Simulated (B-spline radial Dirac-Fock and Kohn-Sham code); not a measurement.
# Photoabsorption cross section of Pa³⁺ by shell

System: protactinium as Pa³⁺ in the configuration 1s2 2s2 2p6 3s2 3p6 3d10 4s2 4p6 4d10 4f14 5s2 5p6 5d10 5f2 6s2 6p6.

Input of the calculation (task.json; shells as n, l, electrons):

```json
{"items": [{
  "Z": 91,
  "q": 3,
  "cfg": [[1, 0, 2], [2, 0, 2], [2, 1, 6], [3, 0, 2], [3, 1, 6], [3, 2, 10], [4, 0, 2], [4, 1, 6], [4, 2, 10], [4, 3, 14], [5, 0, 2], [5, 1, 6], [5, 2, 10], [5, 3, 2], [6, 0, 2], [6, 1, 6]],
  "A": 231,
  "rrms": 5.6995,
  "do": ["binding", "quiet", "photo"],
  "hv": [56.1, 57.6, 59.6, 65.6, 95.9, 112.0, 125.0, 255.0, 450.0, 581.0, 880.0, 1340.0, 3230.0, 5060.0, 11400.0, 14200.0, 17600.0, 23500.0, 28900.0, 30300.0, 58700.0, 90000.0, 108000.0, 130000.0]
}]}
```

Command: `python xray_run.py task.json out`

Level of theory: the independent-particle Dirac-Slater model, thresholds from Dirac-Fock; a B-spline atomic structure program.

Computed thresholds (eV): K 112622.6, L1 21143.2, L2 20342.2, L3 16759.5, M1 5401.1, M2 5040.0, M3 4209.6, M4 3639.3, M5 3472.2, N1 1420.7, N2 1258.1, N3 1041.0, N4 780.6, N5 740.6, N6 396.5, N7 386.6, O1 341.5, O2 276.9, O3 227.0, O4 129.3, O5 121.8, O6 28.54, O7 27.92, P1 76.21, P2 55.44, P3 46.58.

| photon energy (eV) | total (b) | K (%) | L (%) | M (%) | N (%) | O (%) | P (%) |
| --- | --- | --- | --- | --- | --- | --- | --- |
| 59.6 | 6.618e+06 | – | – | – | – | 67.9 | 32.1 |
| 65.6 | 5.355e+06 | – | – | – | – | 70.1 | 29.9 |
| 95.9 | 1.905e+06 | – | – | – | – | 66.8 | 33.2 |
| 112 | 1.094e+06 | – | – | – | – | 60.0 | 40.0 |
| 125 | 3.397e+06 | – | – | – | – | 89.9 | 10.1 |
| 255 | 661400 | – | – | – | – | 84.4 | 15.6 |
| 450 | 2.878e+06 | – | – | – | 80.8 | 17.5 | 1.7 |
| 581 | 4.472e+06 | – | – | – | 89.8 | 9.4 | 0.8 |
| 880 | 3.091e+06 | – | – | – | 90.5 | 8.9 | 0.6 |
| 1340 | 1.568e+06 | – | – | – | 89.5 | 9.8 | 0.7 |
| 3230 | 243700 | – | – | – | 85.6 | 13.3 | 1.1 |
| 5060 | 343800 | – | – | 75.2 | 20.7 | 3.7 | 0.3 |
| 11400 | 47340 | – | – | 75.8 | 19.6 | 4.1 | 0.5 |
| 14200 | 26880 | – | – | 75.6 | 19.7 | 4.2 | 0.6 |
| 17600 | 36680 | – | 58.0 | 31.6 | 8.3 | 1.8 | 0.3 |
| 23500 | 27960 | – | 74.1 | 19.4 | 5.1 | 1.2 | 0.2 |
| 28900 | 16470 | – | 74.6 | 19.1 | 5.0 | 1.1 | 0.2 |
| 30300 | 14570 | – | 74.7 | 19.0 | 5.0 | 1.1 | 0.2 |
| 58700 | 2540 | – | 75.3 | 18.4 | 4.9 | 1.2 | 0.2 |
| 90000 | 802.3 | – | 75.4 | 18.3 | 4.9 | 1.2 | 0.2 |
| 108000 | 489.5 | – | 75.5 | 18.3 | 4.9 | 1.2 | 0.2 |
| 130000 | 1290 | 77.1 | 17.3 | 4.2 | 1.1 | 0.3 | 0.1 |

Run: 16 s of CPU time on 1 thread of Intel(R) Xeon(R) Platinum 8488C (shared host), peak memory 0.52 GiB.
